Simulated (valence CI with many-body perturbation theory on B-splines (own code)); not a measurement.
Og¹⁰²⁺: magnetic and hyperfine properties of the levels

Calculated by configuration interaction combined with many-body perturbation theory (CI+MBPT): six valence electrons over a frozen Dirac-Fock core [Ne], a basis of 9 s, 9 p, 8 d, 6 f, 3 g, 1 h functions for each j, with the one-electron correlation potential Σ1, the two-electron term Σ2, the three-electron term Σ3, Breit, model QED; selected CI, second order for the rest, scaled by the run's own slope (own B-spline code, finite nucleus).

No measured spectrum was set against this ion. As an estimate, large intervals hold to a few tenths of a per cent, small ones and those within an open d or f shell to about a per cent. Among the levels kept, up to 1800 cm⁻¹ of a level comes from second order outside the variational space, and about a tenth of that is noise between levels of different J, which matters for small intervals. The start configuration was taken from a lighter ion of the sequence.

A/g_I is the dipole constant over the nuclear g factor μ/I (μ in nuclear magnetons, uniformly magnetised nucleus), B/Q the quadrupole constant per barn. Both hold the static response of the core; the bare values leave it out. Large factors of s and p1/2 electrons are usually good to 5 to 10 %; those of open d and f shells near neutrality can be off by tens of per cent, and small factors of p3/2, d and f electrons come from cancelling terms and can be off by a factor of two or in sign, in half-filled shells by more. B is blank for J = 1/2, where it vanishes, and for nearly pure S terms. Energies count from the lowest level. Levels with J = 0 are left out.

Levels are named by their leading jj configuration (3d3/2^4 stands for four electrons in 3d with j = 3/2), which in mixed levels can hold well under half, so a name can repeat and another be missing. Letters in brackets count levels of one name in rising energy.

```csv
Level,E (eV),g,A/g_I (MHz),A/g_I bare,B/Q (MHz/b),B/Q bare
(3s^2 3p1/2^2 3p3/2^2) J=2,0.0,1.297,1120000,1100000,58100,57500
(3s^2 3p1/2^2 3p3/2 3d3/2) J=2,436.1,1.024,857000,870000,-11300,-10900
(3s^2 3p1/2^2 3p3/2 3d3/2) J=3,451.4,1.034,855000,869000,3170000,3150000
(3s^2 3p1/2^2 3p3/2 3d3/2) J=1,453.3,1.038,850000,864000,-1270000,-1260000
(3s^2 3p1/2^2 3d3/2^2) J=2,891.6,0.753,599000,642000,1320,1610
(3s^2 3p1/2^2 3p3/2 3d5/2) J=4,1122.8,1.216,552000,553000,3100000,3070000
(3s^2 3p1/2^2 3p3/2 3d5/2) J=2,1141.5,1.183,293000,302000,-1790000,-1770000
(3s^2 3p1/2^2 3p3/2 3d5/2) J=3,1171.2,1.198,480000,483000,-369000,-363000
(3s^2 3p1/2^2 3p3/2 3d5/2) J=1,1194.0,1.058,-456000,-425000,388000,385000
(3s^2 3p1/2^2 3d3/2 3d5/2) J=3,1590.2,1.047,327000,348000,103000,99000
(3s^2 3p1/2^2 3d3/2 3d5/2) J=2,1609.7,1.134,249000,263000,-251000,-258000
(3s^2 3p1/2^2 3d3/2 3d5/2) J=4,1614.3,1.017,360000,383000,907000,913000
(3s^2 3p1/2^2 3d3/2 3d5/2) J=1,1622.5,1.471,-70100,-83400,167000,167000
(3s^2 3p1/2^2 3d5/2^2) J=4,2303.2,1.162,218000,229000,348000,347000
(3s^2 3p1/2^2 3d5/2^2) J=2,2322.7,1.169,217000,228000,-241000,-239000
(3s^2 3p1/2 3p3/2^3) J=1,4037.8,1.469,-1.10e+07,-1.08e+07,-1360000,-1340000
(3s^2 3p1/2 3p3/2^3) J=2,4050.4,1.122,1.33e+07,1.31e+07,-2770000,-2750000
(3s 3p1/2^2 3p3/2^3) J=2,4394.0,1.426,2.39e+07,2.35e+07,-2500000,-2480000
(3s 3p1/2^2 3p3/2^3) J=1,4426.0,1.173,-1.78e+07,-1.75e+07,-1060000,-1050000
(3s^2 3p1/2 3p3/2^2 3d3/2) J=2 [a],4450.2,1.008,5960000,5900000,-1360000,-1350000
(3s^2 3p1/2 3p3/2^2 3d3/2) J=1 [a],4458.3,1.018,8010000,7910000,-449000,-448000
(3s^2 3p1/2 3p3/2^2 3d3/2) J=3 [a],4461.7,1.020,5840000,5780000,179000,183000
(3s^2 3p1/2 3p3/2^2 3d3/2) J=4,4469.4,1.010,7000000,6920000,516000,525000
(3s^2 3p1/2 3p3/2^2 3d3/2) J=2 [b],4500.8,0.755,1.19e+07,1.18e+07,1710000,1710000
(3s^2 3p1/2 3p3/2^2 3d3/2) J=3 [b],4532.9,1.129,-1990000,-1940000,241000,243000
(3s^2 3p1/2 3p3/2^2 3d3/2) J=2 [c],4550.5,1.223,3200000,3160000,-353000,-357000
(3s^2 3p1/2 3p3/2^2 3d3/2) J=1 [b],4564.7,1.329,-423000,-414000,1380000,1370000
(3s^2 3p1/2 3p3/2^2 3d3/2) J=1 [c],4587.0,0.955,-1.09e+07,-1.07e+07,-1050000,-1040000
(3s 3p1/2^2 3p3/2^2 3d3/2) J=2 [a],4800.2,1.353,1.85e+07,1.82e+07,-824000,-826000
(3s 3p1/2^2 3p3/2^2 3d3/2) J=1 [a],4806.4,1.701,1.80e+07,1.77e+07,-546000,-540000
(3s 3p1/2^2 3p3/2^2 3d3/2) J=3 [a],4817.2,1.242,1.44e+07,1.42e+07,-6650,-11200
(3s 3p1/2^2 3p3/2^2 3d3/2) J=4,4823.0,1.173,1.32e+07,1.30e+07,708000,715000
(3s 3p1/2^2 3p3/2^2 3d3/2) J=1 [b],4853.7,1.017,3760000,3720000,92200,90000
(3s 3p1/2^2 3p3/2^2 3d3/2) J=2 [b],4866.2,0.877,2270000,2270000,-1750000,-1730000
```

Run time: the run behind this took 8.4 min (wall time) on one thread of Intel Xeon at 2.3 GHz. The host was shared, so the time is rough.
